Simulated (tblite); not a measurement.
Species: C4H13B2NO.
Atom-mapped SMILES: `[BH2:1][N:2]([BH2:3])[CH2:4][CH2:5][CH2:6][O:7][CH3:8]` (hydrogens: H9, H10 on B1; H11, H12 on B3; H13, H14 on C4; H15, H16 on C5; H17, H18 on C6; H19, H20, H21 on C8)

Computed with GFN2-xTB (tblite), gas phase: L-BFGS steps from a force-field or distance-geometry start until the largest atomic force falls under 0.01 eV/Å.

Step 94: E = -672.0595 eV
```
atom  x, y, z in Å  |  force x, y, z in eV/Å
B1     -1.9174    1.2712   -0.9612    0.037  -0.020   0.067
N2     -1.8438    0.2556    0.0170   -0.019   0.052  -0.043
B3     -2.3645   -1.0426   -0.1930    0.049   0.014  -0.043
C4     -1.1879    0.5514    1.2907   -0.014   0.017  -0.005
C5      0.1540   -0.1729    1.4344   -0.005   0.010  -0.020
C6      1.0565    0.0723    0.2288    0.002  -0.017  -0.004
O7      2.2663   -0.6230    0.4247    0.031   0.000   0.021
C8      3.1336   -0.5594   -0.6761    0.027  -0.024  -0.003
H9     -2.4123    1.0435   -1.9925   -0.010   0.001  -0.017
H10    -1.4814    2.3341   -0.7203   -0.021  -0.012  -0.033
H11    -2.3355   -1.8445    0.6596   -0.003   0.037   0.048
H12    -2.8090   -1.2965   -1.2416   -0.059  -0.039   0.006
H13    -1.8460    0.2593    2.1134    0.016  -0.045   0.035
H14    -1.0135    1.6268    1.3586   -0.019   0.037   0.000
H15     0.6627    0.1845    2.3311   -0.016  -0.037   0.002
H16    -0.0060   -1.2469    1.5390    0.025   0.018  -0.046
H17     1.2499    1.1513    0.1057    0.013  -0.030   0.015
H18     0.5613   -0.2861   -0.6872    0.011   0.005  -0.013
H19     2.6832   -1.0121   -1.5705   -0.014   0.056   0.031
H20     4.0215   -1.1248   -0.3994    0.011   0.009   0.000
H21     3.4196    0.4757   -0.9070   -0.042  -0.031   0.001
```

Step 95: E = -672.0609 eV
```
atom  x, y, z in Å  |  force x, y, z in eV/Å
B1     -1.9092    1.2665   -0.9650    0.034  -0.008   0.068
N2     -1.8457    0.2549    0.0168    0.000   0.003   0.002
B3     -2.3739   -1.0412   -0.1876    0.038   0.014  -0.022
C4     -1.1886    0.5486    1.2909   -0.017   0.027  -0.008
C5      0.1526   -0.1781    1.4325   -0.017   0.016  -0.020
C6      1.0581    0.0766    0.2315    0.006  -0.006  -0.013
O7      2.2694   -0.6166    0.4234    0.041  -0.019   0.033
C8      3.1350   -0.5552   -0.6787    0.031  -0.036  -0.003
H9     -2.3976    1.0384   -1.9982   -0.024  -0.010  -0.039
H10    -1.4724    2.3282   -0.7249   -0.008   0.010  -0.027
H11    -2.3580   -1.8372    0.6719    0.005   0.045   0.039
H12    -2.8166   -1.3000   -1.2350   -0.062  -0.037  -0.013
H13    -1.8460    0.2584    2.1157    0.025  -0.045   0.010
H14    -1.0109    1.6236    1.3584   -0.022   0.038   0.004
H15     0.6585    0.1736    2.3329   -0.012  -0.045   0.007
H16    -0.0080   -1.2523    1.5269    0.020   0.005  -0.033
H17     1.2494    1.1560    0.1194    0.022   0.011   0.003
H18     0.5660   -0.2732   -0.6884    0.000  -0.010  -0.029
H19     2.6882   -1.0164   -1.5700   -0.037   0.050   0.021
H20     4.0248   -1.1170   -0.3994    0.011   0.027   0.003
H21     3.4160    0.4791   -0.9192   -0.036  -0.029   0.019
```

Step 96: E = -672.0626 eV
```
atom  x, y, z in Å  |  force x, y, z in eV/Å
B1     -1.8889    1.2572   -0.9706    0.023   0.012   0.062
N2     -1.8501    0.2529    0.0191    0.029  -0.023   0.024
B3     -2.3898   -1.0395   -0.1803    0.014   0.019   0.005
C4     -1.1914    0.5436    1.2934   -0.009   0.030  -0.007
C5      0.1503   -0.1840    1.4298   -0.024   0.015  -0.019
C6      1.0598    0.0848    0.2354    0.014   0.006  -0.016
O7      2.2726   -0.6069    0.4223    0.042  -0.037   0.041
C8      3.1344   -0.5486   -0.6834    0.031  -0.033   0.004
H9     -2.3736    1.0268   -2.0042   -0.031  -0.011  -0.059
H10    -1.4392    2.3159   -0.7385   -0.008  -0.008  -0.019
H11    -2.3884   -1.8281    0.6861    0.016   0.044   0.036
H12    -2.8366   -1.3026   -1.2247   -0.054  -0.026  -0.026
H13    -1.8460    0.2531    2.1212    0.033  -0.041  -0.022
H14    -1.0110    1.6184    1.3612   -0.030   0.034   0.009
H15     0.6517    0.1589    2.3360   -0.004  -0.053   0.008
H16    -0.0084   -1.2594    1.5093    0.006  -0.006  -0.014
H17     1.2493    1.1649    0.1393    0.029   0.046  -0.015
H18     0.5723   -0.2535   -0.6907   -0.011  -0.017  -0.035
H19     2.6908   -1.0221   -1.5691   -0.055   0.031   0.012
H20     4.0295   -1.1001   -0.4001    0.011   0.038  -0.002
H21     3.4039    0.4851   -0.9374   -0.023  -0.019   0.035
```

Task: Estimate the geometry and energy of step 97. (The exact step hangs on the optimiser's Hessian estimate; all steps are aligned on step 96, rigid shifts and turns removed.)

Result: E = -672.0642 eV, largest force 0.090 eV/Å
```
atom  x, y, z in Å  |  force x, y, z in eV/Å
B1     -1.8721    1.2477   -0.9751   -0.010   0.028   0.000
N2     -1.8530    0.2516    0.0214    0.038  -0.063   0.052
B3     -2.4046   -1.0365   -0.1749   -0.015   0.007   0.039
C4     -1.1933    0.5403    1.2955    0.005   0.023  -0.005
C5      0.1483   -0.1892    1.4261   -0.015   0.009  -0.014
C6      1.0629    0.0926    0.2387    0.023   0.018  -0.013
O7      2.2768   -0.5993    0.4225    0.023  -0.039   0.032
C8      3.1346   -0.5439   -0.6867    0.017  -0.015   0.020
H9     -2.3542    1.0117   -2.0095   -0.023   0.000  -0.052
H10    -1.4147    2.3040   -0.7516    0.004   0.003  -0.007
H11    -2.4159   -1.8181    0.6990    0.023   0.046   0.018
H12    -2.8583   -1.3023   -1.2163   -0.032  -0.012  -0.015
H13    -1.8440    0.2484    2.1268    0.035  -0.035  -0.055
H14    -1.0106    1.6151    1.3646   -0.037   0.020   0.008
H15     0.6457    0.1431    2.3384    0.005  -0.058   0.006
H16    -0.0091   -1.2657    1.4900   -0.010  -0.011   0.002
H17     1.2518    1.1740    0.1586    0.032   0.050  -0.034
H18     0.5803   -0.2355   -0.6939   -0.010  -0.008  -0.024
H19     2.6929   -1.0265   -1.5676   -0.065   0.003   0.007
H20     4.0350   -1.0837   -0.3998    0.018   0.028  -0.010
H21     3.3925    0.4891   -0.9521   -0.006   0.007   0.044
```

The energy changes by -0.0016 eV. The first-order estimate −F·Δx gives -0.0023 eV and the mean of the old and new forces, exact on a quadratic surface, -0.0016 eV. The step makes an angle of 83° with the force vector and moves no atom by more than 0.032 Å.

The cost below is that of the whole relaxation. The run took 1.1 s wall on an Arm Neoverse V1 with one thread (shared host).
